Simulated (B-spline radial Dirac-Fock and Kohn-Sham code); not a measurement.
Model: relaxed Dirac-Fock hole states (ΔSCF) with Breit and QED corrections and a finite nucleus. Program: a B-spline atomic structure program. The model has no electron correlation.

Question: An atom or ion in its tabulated ground configuration has these computed binding energies (the last is its least bound level). Which is it?

```csv
level,binding energy (eV)
1s,119782.8
2p3/2,21238.0
3s,9375.6
3p1/2,9031.2
3p3/2,8100.6
3d3/2,7582.0
3d5/2,7392.3
```

Answer: U⁶⁴⁺: Z = 92 with 28 electrons, [Ar] 3d10. The hydrogen-like estimate √(E/Ry) = 93.8 for the K level lies 1.8 above Z (screening lowers it, relativity raises it); the outermost level, at 7392.3 eV, points to the charge.

Question: Identify the element and charge state from the binding energies below (tabulated ground configuration; the least bound level is included).

| level | binding energy (eV) |
| --- | --- |
| K | 95606.7 |
| L2 | 20680.8 |
| L3 | 18349.7 |
| M1 | 8300.3 |
| M2 | 8038.3 |
| M3 | 7434.6 |
| M4,5 | 7057.2 |

Answer: Bi⁶⁴⁺: Z = 83 with 19 electrons, [Ar] 3d1. The hydrogen-like estimate √(E/Ry) = 83.8 for the K level lies 0.8 above Z (screening lowers it, relativity raises it); the outermost level, at 7057.2 eV, points to the charge.

Question: An atom or ion in its tabulated ground configuration has these computed binding energies (the last is its least bound level). Which is it?

| level | binding energy (eV) |
| --- | --- |
| K | 102571.3 |
| L2 | 21418.5 |
| L3 | 18674.1 |
| M1 | 8186.3 |
| M2 | 7888.3 |
| M3 | 7210.7 |
| M4,5 | 6702.4 |

Answer: Rn⁶¹⁺: Z = 86 with 25 electrons, [Ar] 3d7. The hydrogen-like estimate √(E/Ry) = 86.8 for the K level lies 0.8 above Z (screening lowers it, relativity raises it); the outermost level, at 6702.4 eV, points to the charge.

Question: Identify the element and charge state from the binding energies below (tabulated ground configuration; the least bound level is included).

```
level  binding energy (eV)
    K              72228.2
   L1              16253.2
   L2              15753.9
   L3              14462.3
   M1               6534.0
 M2,3               6146.4
```

Answer: Ta⁵⁹⁺: Z = 73 with 14 electrons, [Ne] 3s2 3p2. The hydrogen-like estimate √(E/Ry) = 72.9 for the K level lies 0.1 below Z (screening lowers it, relativity raises it); the outermost level, at 6146.4 eV, points to the charge.

Question: Identify the element and charge state from the binding energies below (tabulated ground configuration; the least bound level is included).

```tsv
level	binding energy (eV)
K	37831.4
L1	7511.1
L2	7165.5
M1	2731.8
M2	2591.0
M3	2508.8
M4,5	2314.1
```

Answer: Cs³⁵⁺: Z = 55 with 20 electrons, [Ar] 3d2. The hydrogen-like estimate √(E/Ry) = 52.7 for the K level lies 2.3 below Z (screening lowers it, relativity raises it); the outermost level, at 2314.1 eV, points to the charge.
